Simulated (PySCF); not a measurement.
Ga(F)2(OH)(SH2) (F2GaH3OS), SMILES S.[OH][Ga]([F])[F] (of its parts, which are bonded in the computed structure), neutral, multiplicity 1. Atoms are numbered in the order given.

```xyz
8

Ga     0.4260     0.1812    -0.2085
F      1.0039     1.5392     0.7370
F      1.1946    -1.3699     0.1048
O     -0.2662     0.4561    -1.8290
H     -0.1679     1.3644    -2.1323
S     -1.7066    -0.5945     0.9336
H     -2.2422    -0.8177    -0.2893
H     -1.1478    -1.8256     1.0041
```
Charge 0, spin multiplicity 1.

Geometry: PBE0-D3(BJ)/def2-SVP. The structure was generated by enumeration; whether it is a known compound was not checked. One conformer was computed; it need not be the lowest.

All values below come from PBE/def2-TZVP (PySCF).

Atomic charges (e):

| atom | Löwdin | Mulliken |
|---|---|---|
| Ga1 | -0.28 | 0.67 |
| F2 | -0.10 | (withheld) |
| F3 | -0.11 | (withheld) |
| O4 | -0.19 | (withheld) |
| H5 | 0.17 | (withheld) |
| S6 | 0.34 | -0.20 |
| H7 | 0.09 | 0.22 |
| H8 | 0.09 | 0.23 |

Problem. Complete the blanks. (Estimate from the structure and the level; the computed values follow.)

Solution. 
- F2, Mulliken: -0.35
- F3, Mulliken: -0.36
- O4, Mulliken: -0.52
- H5, Mulliken: 0.31
